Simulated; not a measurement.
Program: an electronic-structure code. Geometries: PBE0-D4/def2-TZVP. ΔE: electronic, gas phase. CBS: MP2 limit from def2 TZ/QZ plus the TZ coupled-cluster correction, frozen cores. DFT in def2-TZVPP. One conformer a species, not always the lowest.

`NC#CC[SiH3]` → `CC[SiH2]C#N`  (isomerisation)

Question: Is it downhill or uphill in electronic energy at CCSD(T)/CBS, and by how much? (An estimate is asked.)

Answer: the program gave: Downhill: ΔE = -205.7 kJ/mol.

Question: What do these levels give: LDA (SPW92), r2SCAN-D4, r2SCAN0-D4, ωB97X-V, B2PLYP, BLYP, HF/def2-SVP, MP2/def2-SVP, CCSD/def2-SVP, HF/def2-TZVPP, CCSD(T)/def2-TZVPP, CCSD/CBS(def2)? (Estimate.)

Answer: the program gave: LDA (SPW92) -148.1, r2SCAN-D4 -190.6, r2SCAN0-D4 -188.3, ωB97X-V -200.8, B2PLYP -200.9, BLYP -188.6, HF/def2-SVP -201.7, MP2/def2-SVP -215.5, CCSD/def2-SVP -213.3, HF/def2-TZVPP -210.3, CCSD(T)/def2-TZVPP -212.9, CCSD/CBS(def2) -205.2 kJ/mol.

Largest T1 diagnostic among the species: 0.012.

At CCSD(T), def2-SVP lies −8.9 kJ/mol from the extrapolated value and def2-TZVPP −7.3 kJ/mol. From BLYP to BHLYP (50 % exact exchange), in def2-TZVPP and without D4, ΔE moves by −4.4 kJ/mol.

Wall-clock times of runs on species here (12 atoms): PBE0-D4/def2-TZVPP single point (2 runs), 2.1 to 2.5 s each; PBE0-D4/def2-TZVP vibrational analysis (2 runs), 2.2 to 2.6 min each. They ran on 4 threads of AMD EPYC 7B13 or Arm Neoverse V2 (where recorded). Some hosts were shared, so the times are rough. The program was a development build.
